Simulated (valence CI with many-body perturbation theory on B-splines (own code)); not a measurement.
Hyperfine factors and g values of Ts CII

Computed by valence CI with perturbative core correlation (CI+MBPT): six valence electrons over a frozen Dirac-Fock core [Ne], a basis of 9 s, 9 p, 8 d, 6 f, 3 g, 1 h functions for each j, with the one-electron correlation potential Σ1, the two-electron term Σ2, the three-electron term Σ3, Breit, model QED; selected CI, second order for the rest, scaled by the run's own slope (own B-spline code, finite nucleus).

No measured spectrum was set against this ion. As an estimate, large intervals hold to a few tenths of a per cent, small ones and those within an open d or f shell to about a per cent. Among the levels kept, up to 1800 cm⁻¹ of a level comes from second order outside the variational space, and about a tenth of that is noise between levels of different J, which matters for small intervals. The start configuration was taken from a lighter ion of the sequence.

A/g_I is the dipole constant over the nuclear g factor μ/I (μ in nuclear magnetons, uniformly magnetised nucleus), B/Q the quadrupole constant per barn. Both hold the static response of the core; the bare values leave it out. Large factors of s and p1/2 electrons are usually good to 5 to 10 %; those of open d and f shells near neutrality can be off by tens of per cent, and small factors of p3/2, d and f electrons come from cancelling terms and can be off by a factor of two or in sign, in half-filled shells by more. B is blank for J = 1/2, where it vanishes, and for nearly pure S terms. Energies count from the lowest level. Levels with J = 0 are left out.

Levels are named by their leading jj configuration (3d3/2^4 stands for four electrons in 3d with j = 3/2), which in mixed levels can hold well under half, so a name can repeat and another be missing. Letters in brackets count levels of one name in rising energy.

```tsv
Level	E (eV)	g	A/g_I (MHz)	A/g_I bare	B/Q (MHz/b)	B/Q bare
(3s^2 3p1/2^2 3p3/2^2) J=2	0.0	1.298	1080000	1070000	56700	56100
(3s^2 3p1/2^2 3p3/2 3d3/2) J=2	431.1	1.025	831000	843000	-10900	-10500
(3s^2 3p1/2^2 3p3/2 3d3/2) J=3	446.3	1.035	830000	842000	3050000	3030000
(3s^2 3p1/2^2 3p3/2 3d3/2) J=1	448.1	1.039	824000	837000	-1220000	-1220000
(3s^2 3p1/2^2 3d3/2^2) J=2	881.3	0.754	582000	622000	1530	1820
(3s^2 3p1/2^2 3p3/2 3d5/2) J=4	1092.1	1.216	536000	537000	2990000	2960000
(3s^2 3p1/2^2 3p3/2 3d5/2) J=2	1110.4	1.184	284000	293000	-1720000	-1700000
(3s^2 3p1/2^2 3p3/2 3d5/2) J=3	1139.9	1.199	466000	469000	-352000	-347000
(3s^2 3p1/2^2 3p3/2 3d5/2) J=1	1162.4	1.058	-441000	-411000	374000	372000
(3s^2 3p1/2^2 3d3/2 3d5/2) J=3	1554.0	1.048	318000	337000	100000	97100
(3s^2 3p1/2^2 3d3/2 3d5/2) J=2	1573.3	1.135	242000	255000	-241000	-248000
(3s^2 3p1/2^2 3d3/2 3d5/2) J=4	1577.9	1.018	349000	371000	874000	881000
(3s^2 3p1/2^2 3d3/2 3d5/2) J=1	1585.9	1.472	-67800	-79100	161000	161000
(3s^2 3p1/2^2 3d5/2^2) J=4	2240.9	1.162	212000	222000	338000	337000
(3s^2 3p1/2^2 3d5/2^2) J=2	2260.2	1.170	211000	222000	-233000	-232000
(3s^2 3p1/2 3p3/2^3) J=1	3832.6	1.470	-9920000	-9780000	-1310000	-1290000
(3s^2 3p1/2 3p3/2^3) J=2	3845.3	1.123	1.21e+07	1.20e+07	-2670000	-2650000
(3s 3p1/2^2 3p3/2^3) J=2	4190.9	1.422	2.21e+07	2.17e+07	-2390000	-2370000
(3s^2 3p1/2 3p3/2^2 3d3/2) J=1 [a]	4219.9	1.168	-1.55e+07	-1.52e+07	-965000	-958000
(3s^2 3p1/2 3p3/2^2 3d3/2) J=2 [a]	4240.7	1.012	5390000	5340000	-1300000	-1290000
(3s^2 3p1/2 3p3/2^2 3d3/2) J=1 [b]	4250.1	1.028	7020000	6940000	-490000	-487000
(3s^2 3p1/2 3p3/2^2 3d3/2) J=3 [a]	4252.1	1.021	5350000	5300000	173000	176000
(3s^2 3p1/2 3p3/2^2 3d3/2) J=4	4259.9	1.011	6430000	6350000	496000	505000
(3s^2 3p1/2 3p3/2^2 3d3/2) J=2 [b]	4290.7	0.756	1.10e+07	1.08e+07	1640000	1640000
(3s^2 3p1/2 3p3/2^2 3d3/2) J=3 [b]	4322.1	1.130	-1740000	-1690000	231000	234000
(3s^2 3p1/2 3p3/2^2 3d3/2) J=2 [c]	4340.2	1.226	3240000	3200000	-360000	-363000
(3s^2 3p1/2 3p3/2^2 3d3/2) J=1 [c]	4354.2	1.301	-1070000	-1050000	1410000	1400000
(3s^2 3p1/2 3p3/2^2 3d3/2) J=1 [d]	4377.1	0.980	-9930000	-9740000	-1090000	-1080000
(3s 3p1/2^2 3p3/2^2 3d3/2) J=2 [a]	4593.1	1.354	1.73e+07	1.70e+07	-798000	-800000
(3s 3p1/2^2 3p3/2^2 3d3/2) J=1 [a]	4599.2	1.693	1.63e+07	1.60e+07	-536000	-530000
(3s 3p1/2^2 3p3/2^2 3d3/2) J=3 [a]	4610.1	1.243	1.35e+07	1.33e+07	-2770	-7170
(3s 3p1/2^2 3p3/2^2 3d3/2) J=4	4615.8	1.173	1.23e+07	1.21e+07	690000	696000
(3s 3p1/2^2 3p3/2^2 3d3/2) J=1 [b]	4644.8	1.034	4510000	4460000	69700	67300
(3s^2 3p1/2 3p3/2 3d3/2^2) J=2 [a]	4655.2	0.867	2310000	2310000	-1670000	-1660000
```

The run behind this took 6.5 min of wall time on one thread of Intel Xeon at 2.3 GHz. The host was shared, so the time is rough.
